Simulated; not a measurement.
`OC[BH][AlH2]` + H–F → `[F][AlH2]` + `BCO` at 400 K and 1 bar (cleavage of the Al–B bond).

Calculated with an electronic-structure code (gas phase, PBE0-D4/def2-TZVP geometries, no zero-point term in ΔE). CBS: MP2 limit from def2 TZ/QZ plus the TZ coupled-cluster correction, frozen cores. This one scheme is used for every species. Each species was taken in one conformer, which may not be the lowest. Close contacts that the SMILES don't draw, and that count in the energies: O···B 1.68 Å in `BCO`.

```csv
species,CCSD(T)/CBS energy (Eh),H − E (kJ/mol),S (J/(mol·K))
`OC[BH][AlH2]`,-383.57585,205.7,372.7
H–F,-100.39570,36.5,182.2
`[F][AlH2]`,-343.06661,56.6,256.1
`BCO`,-140.98918,187.3,278.3
```

H − E and S are ideal-gas, rigid-rotor, harmonic terms from PBE0-D4/def2-TZVP, for one conformer and one mirror image of each species. 1 Eh = 2625.50 kJ/mol, R = 8.31446 J/(mol·K).

Question: By hand: ΔE, ΔH, ΔS and ΔG.

Answer: ΔE = (-343.06661) + (-140.98918) − (-383.57585) − (-100.39570) = -0.08424 Eh = -221.2 kJ/mol. Δ(H − E) = 56.6 + 187.3 − 205.7 − 36.5 = 1.7, so ΔH = -219.5 kJ/mol. ΔS = 256.1 + 278.3 − 372.7 − 182.2 = -20.5 J/(mol·K). ΔG = -219.5 − 400 × (-20.5)/1000 = -211.3 kJ/mol.

Question: By hand: the equilibrium constant, and the temperature at which ΔG would vanish if ΔH and ΔS stayed fixed.

Answer: log₁₀ K = −ΔG/(RT ln 10) = 27.6. ΔG = 0 at ΔH/ΔS = 10707 K, far beyond where these terms or the molecules hold.

ΔH outweighs TΔS. A doubt of 5 kJ/mol in ΔE shifts log₁₀ K by 0.7 here. Other conformers and mirror images would add mixing entropy, several J/(mol·K) or more a flexible species. These are equilibria of isolated gas molecules and say nothing of rates. Largest T1 diagnostic: 0.012 (customary marks: 0.02 for closed shells, 0.045 for open ones).

Wall-clock times of runs on species here (2 to 10 atoms): PBE0-D4/def2-TZVP relaxation (4 runs), 0.76 s to 1.7 min each; PBE0-D4/def2-TZVP vibrational analysis (4 runs), 1.2 s to 2.5 min each. They ran on 2 to 4 threads of Arm Neoverse V2 (where recorded). Some hosts were shared with other jobs. The program was a development build.
